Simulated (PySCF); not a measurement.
From one molecule to another.

First species: C7H5F3.
Atom-mapped SMILES: `[F:1][C:2]1=[CH:3][C@@:4]2([CH:5]([F:6])[F:7])[CH:8]=[CH:9][C@@H:10]12` (hydrogens: H11 on C3; H12 on C5; H13 on C8; H14 on C9; H15 on C10)

Second species: disulfides, H2S2.
Atom-mapped SMILES: `[SH:1][SH:2]` (hydrogens: H3 on S1; H4 on S2)

Geometry (GFN2-xTB, Å), atoms numbered from 1 in this order:
```xyz
4
H2S2 angstrom
S      0.888    0.415    0.531
S     -0.887    0.474   -0.484
H      1.546   -0.418   -0.286
H     -1.537   -0.467    0.216
```

Levels: PBE0/def2-SVPD for dipole moment, HOMO energy, LUMO energy, HOMO–LUMO gap, static isotropic polarisability and electronic spatial extent ⟨r²⟩ about the centre of nuclear charge; TDDFT PBE0/def2-SVPD for lowest singlet excitation; TDA PBE0/def2-SVPD for lowest triplet excitation (Tamm–Dancoff); GFN2-xTB for rotational constant A and rotational constant C. Geometries: GFN2-xTB. All species are isolated and taken at one optimised geometry, non-relativistic unless stated. Electronic properties by PySCF.

The conformers computed, where there is a choice (atom-mapped SMILES and torsion angles):
- `[F:1][C:2]1=[CH:3][C@@:4]2([CH:5]([F:6])[F:7])[CH:8]=[CH:9][C@@H:10]12`: C3–C4–C5–F6 67°
- `[SH:1][SH:2]`: H–S1–S2–H 96°

```csv
property,column X,column Y
dipole moment,2.50 D,1.16 D
HOMO energy,-7.42 eV,-7.53 eV
LUMO energy,-0.90 eV,-1.18 eV
HOMO–LUMO gap,6.52 eV,6.35 eV
lowest singlet excitation,5.34 eV,4.72 eV
lowest triplet excitation (Tamm–Dancoff),3.86 eV,4.04 eV
static isotropic polarisability,73.9 au,43.5 au
electronic spatial extent ⟨r²⟩ about the centre of nuclear charge,1293 bohr²,202 bohr²
rotational constant A,2.269 GHz,148.059 GHz
rotational constant C,0.872 GHz,7.042 GHz
```

(1) Which column belongs to which species?

(2) How does each property change from the first species to the second?

Answers

(1) Column X is the first species and column Y the second. The first has 15 atoms and 74 electrons, the second 4 and 34.

(2) dipole moment -1.34 D; HOMO energy -0.11 eV; LUMO energy -0.28 eV; HOMO–LUMO gap -0.17 eV; lowest singlet excitation -0.62 eV; lowest triplet excitation (Tamm–Dancoff) +0.18 eV; static isotropic polarisability -30.4 au; electronic spatial extent ⟨r²⟩ about the centre of nuclear charge -1091 bohr²; rotational constant A +145.790 GHz; rotational constant C +6.170 GHz.

On the first: The principal polarisabilities are 63.4, 74.5 and 83.8 au; their mean is the isotropic value. In atomic units the dipole is 0.98 e·bohr (1 au = 2.5417 D).

On the second: No computed singlet falls in the visible range (750 to 380 nm, 1.65 to 3.26 eV); S1 lies 1.46 eV above its blue end. The dipole equals about 3.9 × 10⁻³⁰ C·m (1 D = 3.33564 × 10⁻³⁰ C·m).

Run times: of two timed runs behind this (TDDFT PBE0/def2-SVPD; inputs of 4 to 15 atoms), the shorter needed 2.2 s of wall time and the longer 61 s, on one thread of Arm Neoverse V2 (where recorded). Some hosts were shared with other jobs, which can slow a run.
